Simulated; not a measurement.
C5H8O2 can be A, `O=C1CCCCO1`, or B, `C/C=C/C(=O)OC`.

Gas-phase electronic energies from the program, PBE0-D4/def2-TZVP geometries. CCSD(T)/CBS is the MP2 limit (def2-TZVPP, def2-QZVPP) plus CCSD(T) − MP2 in def2-TZVPP, frozen cores. DFT in def2-TZVPP. B3LYP here is the variant with VWN-RPA as its local correlation; programs differ in this. One conformer a species, not always the lowest.

(1) Which is lower in electronic energy at CCSD(T)/CBS, and by how much? (An estimate is asked.)

(2) Give E(B) − E(A) in kJ/mol with PBE0-D4, CCSD/def2-TZVPP, PBE-D4, CCSD(T)/def2-TZVPP, CCSD(T)/def2-SVP, HF/def2-TZVPP, B3LYP. (An estimate is asked.)

(3) Does the order hold for the free energy at 298.15 K (harmonic terms from PBE0-D4)? (Best estimate.)

Largest T1 diagnostic: 0.014.

Answers

(1) Computed: A, by 49.1 kJ/mol.

(2) The program gave: PBE0-D4 59.9, CCSD/def2-TZVPP 50.3, PBE-D4 47.7, CCSD(T)/def2-TZVPP 48.3, CCSD(T)/def2-SVP 47.9, HF/def2-TZVPP 31.8, B3LYP 27.4. None reverses the order clearly.

(3) The calculation gave: Yes: G(B) − G(A) = +32.0 kJ/mol, for one conformer each.

From PBE to PBE0 (25 % exact exchange), in def2-TZVPP and without D4, E(B) − E(A) moves by +13.0 kJ/mol. Leaving LDA and LC-ωPBE aside and taking each functional with its dispersion term where it has one, the values, not all of them listed here, spread over 40.3 kJ/mol, from BLYP-D4 to PBE-QIDH. LDA lies +29.5 kJ/mol from PBE without D4.

Wall times of runs on species here (15 atoms): CCSD(T)/def2-SVP single point (2 runs), 3.1 to 4.8 s each; LC-wPBE/def2-TZVPP single point (2 runs), 3.3 to 5.5 s each; MP2/def2-QZVPP single point (2 runs), 5.5 to 8 s each; PBE0-D4/def2-TZVP vibrational analysis (2 runs), 2.1 to 4.3 min each. They ran on one NVIDIA H100 GPU, with 2 threads of AMD EPYC 7R13. The hosts and some GPUs were shared, so the times are rough. The program was a development build.
